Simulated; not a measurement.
Sg IV, configuration [Rn] 5f14 6d2 7d1 (not the ground configuration).

All-electron calculation, Dirac Kohn-Sham, SOGGA, spin-unpolarised, spherical densities, finite nucleus; open shells fill j = l - 1/2 first; Fermi nuclear charge, rms radius 5.97 fm (estimated from 0.836 A^(1/3) + 0.57 fm). Program: a radial shooting solver on a logarithmic mesh with Libxc functionals.

Energy parts (eV):
total: -1108400.59
kinetic: 1494777.85
electron-nucleus: -2985820.35
Hartree: 399446.55
exchange-correlation: -16804.63

Orbitals (lengths in bohr, moments of r in powers of bohr):
orbital,occ.,eigenvalue (eV),<r^4>,<1/r>
1s1/2,2,-165099.1,8.835e-08,162.5
2s1/2,2,-32695.19,0.00001102,42.70
2p1/2,2,-31767.42,5.927e-06,42.98
2p3/2,4,-23800.78,0.00001509,26.91
3s1/2,2,-8638.853,0.0003934,15.18
3p1/2,2,-8194.399,0.0003219,15.16
3p3/2,4,-6292.795,0.0006323,10.88
3d3/2,4,-5594.887,0.0003854,10.78
3d5/2,6,-5248.096,0.0004607,10.07
4s1/2,2,-2405.879,0.007501,6.494
4p1/2,2,-2193.163,0.007328,6.403
4p3/2,4,-1663.599,0.01319,4.942
4d3/2,4,-1330.141,0.01280,4.773
4d5/2,6,-1239.859,0.01484,4.521
4f5/2,6,-800.6899,0.01285,4.297
4f7/2,8,-774.7822,0.01377,4.203
5s1/2,2,-608.1362,0.1150,2.980
5p1/2,2,-516.4357,0.1287,2.873
5p3/2,4,-371.8266,0.2345,2.305
5d3/2,4,-237.9355,0.3350,2.092
5d5/2,6,-216.9259,0.3956,1.987
5f5/2,6,-64.5974,1.318,1.545
5f7/2,8,-60.8787,1.482,1.502
6s1/2,2,-123.1564,2.411,1.270
6p1/2,2,-93.2949,3.469,1.153
6p3/2,4,-67.6116,7.271,0.9177
6d3/2,2,-34.4859,23.97,0.6846
6d5/2,0,-32.4012,29.20,0.6481
7s1/2,0,-32.7630,68.09,0.5160
7p1/2,0,-25.5630,122.3,0.4444
7p3/2,0,-21.5205,228.0,0.3713
7d3/2,1,-14.0892,696.0,0.2800
7d5/2,0,-13.7001,769.6,0.2737

The highest occupied level is 7d3/2 at -14.089 eV. The configuration is held as typed, so some empty levels lie below it. The electron density at the nucleus is 2.049e+07 e/bohr^3. Summed over all electrons, <r^2> = 68.25 bohr^2, which gives a Langevin (diamagnetic) susceptibility term of -54.1 x 10^-6 cm^3/mol.

Time and hardware: the run behind this took 0.22 s of wall time on one thread of Arm Neoverse V2. The host was shared with other jobs, which can slow a run.
